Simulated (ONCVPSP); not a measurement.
## Sc (Z = 21): ONCV pseudisation with PBE, scalar-relativistic reference atom.

scandium, optimised norm-conserving Vanderbilt (ONCV), made with ONCVPSP 4.0.1 (PBE, scalar-relativistic). Core [Ne], reference 3s2 3p6 3d1 4s2. Waves: 3s+4s: rc 1.60 bohr, ncon 4, nbas 8, qcut 8.9 1/bohr, 2 projectors; 3p: rc 1.35 bohr, ncon 4, nbas 7, qcut 13 1/bohr, 2 projectors, debl 3.3 Ha; 3d: rc 2.00 bohr, ncon 4, nbas 9, qcut 6.8 1/bohr, 2 projectors, debl 0.8 Ha. Local part: polynomial inside 1.35 bohr (lpopt 5, dvloc0 6 Ha). Core correction: polynomial model core, fcfact 0.3.

All-electron outer shells of the reference configuration (PBE, scalar-relativistic, ld1.x):

```json
{"shell": "2p", "level (eV)": "-388.26", "outermost node (bohr)": "–", "outermost maximum (bohr)": "0.23"}
{"shell": "3s", "level (eV)": "-55.04", "outermost node (bohr)": "0.42", "outermost maximum (bohr)": "0.92"}
{"shell": "3p", "level (eV)": "-33.63", "outermost node (bohr)": "0.39", "outermost maximum (bohr)": "0.97"}
{"shell": "4s", "level (eV)": "-4.18", "outermost node (bohr)": "1.33", "outermost maximum (bohr)": "3.14"}
{"shell": "3d", "level (eV)": "-3.23", "outermost node (bohr)": "–", "outermost maximum (bohr)": "1.10"}
```

**Question.** Estimate the cutoffs (Ha) at which the residual kinetic energy of the hardest occupied pseudo-wave falls to 1 and 0.1 mHa per electron.

**Answer.** 40 Ha and 53 Ha.

**Question.** What does a ghost test show?

**Answer.** No bound ghost flagged; no localised positive-energy state flagged.

**Question.** Which valence shell sets the plane-wave cutoff?

**Answer.** 3p: 40 Ha for 1 mHa per electron, against 23 Ha for 3s.

Its largest configuration-test error is +90 meV (3s2 3p6 3d0 4s2 4p1). 1 of 4 tests not solved or not reliable.

Cost: the ONCVPSP run behind this needed 2.8 s of wall time on one thread (processor not recorded).
